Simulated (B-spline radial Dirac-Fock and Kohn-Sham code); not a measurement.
## Cf³⁹⁺: M4-N45N45 lines in intermediate coupling

System: the Cf³⁹⁺ ion, configuration [Kr] 4d10 4f13.

Model: multi-electron Dirac-Fock with separately optimised hole states, Breit and Lamb-shift corrections added in first order. Program: a radial finite-basis atomic code. The two-hole levels come from diagonalising the Coulomb interaction among the jj configurations; intensities are independent-particle Coulomb rates. Kinetic energies are from the vacuum level. Correlation energy is missing from these numbers. Open outer shells are spectators and are not coupled to the holes.

| kinetic energy (eV) | J | leading jj holes (weight) | leading LS term (weight) |
| --- | --- | --- | --- |
| 1209.7 | 0 | N4N4 (0.99) | ³P0 (0.53) |
| 1223.2 | 2 | N4N4 (1.00) | ³F2 (0.63) |
| 1282.0 | 4 | N4N5 (1.00) | ¹G4 (0.84) |
| 1282.9 | 1 | N4N5 (1.00) | ³P1 (1.00) |
| 1285.2 | 2 | N4N5 (1.00) | ³P2 (0.51) |
| 1290.5 | 3 | N4N5 (1.00) | ³F3 (1.00) |
| 1337.3 | 0 | N5N5 (0.99) | ¹S0 (0.53) |
| 1348.7 | 2 | N5N5 (1.00) | ¹D2 (0.49) |
| 1353.4 | 4 | N5N5 (1.00) | ³F4 (0.84) |

The intensity is shared as follows: 1282.0 eV 28.8 %, 1223.2 eV 25.6 %, 1290.5 eV 14.3 %, 1285.2 eV 13.3 %, 1282.9 eV 8.9 %, 1209.7 eV 8.4 %, 1348.7 eV 0.4 %, 1353.4 eV 0.1 %, 1337.3 eV 0.1 %.

The strongest line, by its leading LS label ¹G4, lies at 1282.0 eV. The mean weight of the leading component is 1.00 in jj and 0.71 in LS coupling, so jj labels describe these levels better.

Values without a named source are computed, but for edge energies of neutral atoms, which are taken from tables.
